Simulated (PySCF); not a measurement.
PPAsSb tetrahedron, AsP2Sb.
Structure used (PBE0-D3(BJ)/def2-SVP), in Å, numbered top down from 1:
```xyz
4
AsP2Sb angstrom
P     -1.1620    0.6059   -0.5129
P     -0.4699   -0.8665    1.0042
As     0.7927    1.0618    0.6696
Sb     0.8392   -0.8012   -1.1609
```

The closed-shell ground state was solved at several levels (PySCF, density fitting, gas phase). Atoms past krypton carry effective core potentials; spin–orbit coupling is left out.

```
                          level  basis functions  HOMO (eV)  LUMO (eV)  gap (eV)  dipole (D)
PBE0/pcSseg-1 (def2-TZVP on Sb)              139      -6.97      -1.56      5.41        1.47
              wB97X-D/def2-SVPD              118      -8.51       0.06      8.57        1.50
```

Estimate the row for B3LYP/pcSseg-1 (def2-TZVP on Sb), a basis of 139 functions; the other rows only guide the guess.

HOMO -6.69 eV, LUMO -1.69 eV, gap 5.00 eV, dipole 1.36 D.

Over all these levels, which gives the widest orbital gap and which the narrowest?

wB97X-D/def2-SVPD (range-separated hybrid) has the widest, 8.57 eV, and B3LYP/pcSseg-1 (def2-TZVP on Sb) (global hybrid, 20 % exact exchange) the narrowest, 5.00 eV. Functional and basis both differ between the two, so the spread mixes both effects.

How far do the dipole and the HOMO energy spread over the levels?

The dipole runs from 1.36 to 1.50 D (mean 1.45 D) and the HOMO from -8.51 to -6.69 eV.

Wall times with 4 atoms in the input: PBE0/pcSseg-1 Sb:def2-TZVP NMR shielding, 17 s; B3LYP/pcSseg-1 Sb:def2-TZVP NMR shielding, 17 s; TDDFT wB97X-D/def2-SVPD, 69 s. They ran on one thread (processor not recorded). This isn't a like-for-like benchmark.
